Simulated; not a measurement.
Effect of the nuclear size on neutral einsteinium, [Rn] 5f11 7s2. Method: Dirac Kohn-Sham, PBE, spin-unpolarised, spherical densities, finite nucleus; open shells are shared between the two j in proportion to 2j + 1; Fermi nuclear charge, rms radius 5.85 fm; computed with a radial shooting solver on a logarithmic mesh with Libxc functionals. The rms radius is varied about that value; shifts are against it.

| rms radius (fm) | total energy shift (eV) | density at nucleus (e/bohr^3) | 1s1/2 shift (meV) | 2s1/2 shift (meV) | 6s1/2 shift (meV) | 6p1/2 shift (meV) | 7s1/2 shift (meV) | 5f7/2 shift (meV) | 7p1/2 (empty) shift (meV) |
|---|---|---|---|---|---|---|---|---|---|
| 5.2186 | -147 | 1.21e+07 | -55500 | -10100 | -33.6 | -0.021 | -1.39 | 4.81 | 1.00 |
| 5.441 | -95.8 | 1.176e+07 | -36200 | -6590 | -21.9 | -0.015 | -0.907 | 3.14 | 0.653 |
| 5.8505 | 0 | 1.12e+07 | 0.000 | 0.000 | 0.000 | 0.000 | 0.000 | 0.000 | 0.000 |
| 6.067 | 51.5 | 1.093e+07 | 19500 | 3550 | 11.8 | 0.011 | 0.488 | -1.69 | -0.351 |
| 6.8392 | 240 | 1.008e+07 | 90800 | 16500 | 55.0 | 0.070 | 2.27 | -7.87 | -1.64 |

Slopes of the eigenvalues against <r^2> in GHz/fm^2, as finite differences over the two radii next to the reference (eigenvalue slopes, not the field-shift constants of lines): 1s1/2 1870000, 2s1/2 340000, 6s1/2 1130, 7s1/2 46.8, 5f7/2 -162, 7p1/2 (empty) -33.7.

Time and hardware: 5 timed runs behind this took 0.17 to 0.21 s of wall time each (median 0.18 s), on one thread (processor not recorded).
